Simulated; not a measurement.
Values are calculated unless marked as measured or tabulated.
Ionisation of Db, [Rn] 5f14 6d3 7s2, to Db+, [Rn] 5f14 6d2 7s2, under several functionals. Dirac Kohn-Sham, spin-unpolarised, spherical densities, finite nucleus; open shells fill j = l - 1/2 first; a radial shooting solver on a logarithmic mesh with Libxc functionals.

| functional | E(Db) (hartree) | Exc (hartree) | IE (eV) | -e(HOMO) (eV) | <r> HOMO (bohr) | IE error (eV) |
|---|---|---|---|---|---|---|
| PBE | -39719.2598 | -617.2147 | 7.053 | 3.213 | 2.467 | +0.253 |
| exchange-only LDA | -39688.7504 | -586.4335 | 6.156 | 2.390 | 2.508 | -0.644 |
| exchange-only PBE | -39712.4889 | -610.3668 | 6.184 | 2.456 | 2.534 | -0.616 |
| OLYP | -39731.0862 | -629.3523 | 6.860 | 3.009 | 2.455 | +0.060 |
| LDA (Slater exchange, Perdew-Wang correlation) | -39700.2225 | -598.0178 | 7.317 | 3.432 | 2.449 | +0.517 |
| SOGGA | -39709.3230 | -607.1930 | 7.006 | 3.157 | 2.460 | +0.206 |
| LDA (Slater exchange, VWN5 correlation) | -39700.2657 | -598.0616 | 7.319 | 3.433 | 2.449 | +0.519 |

NIST Atomic Spectra Database: 6.8 eV (theoretical). Closest: OLYP. The Delta-SCF values span 1.16 eV, the total energies 42.34 hartree. The highest occupied level is 6d3/2. Spin polarisation and multiplet splitting are left out, so open shells lie too high by an amount that depends on their filling.

Beside tabulated values, note that spin-unpolarised runs miss the spin-polarisation part of the exchange energy of open shells.

Cost: 14 timed runs behind this needed 0.19 to 0.21 s of wall time each (median 0.2 s), on one thread (processor not recorded).
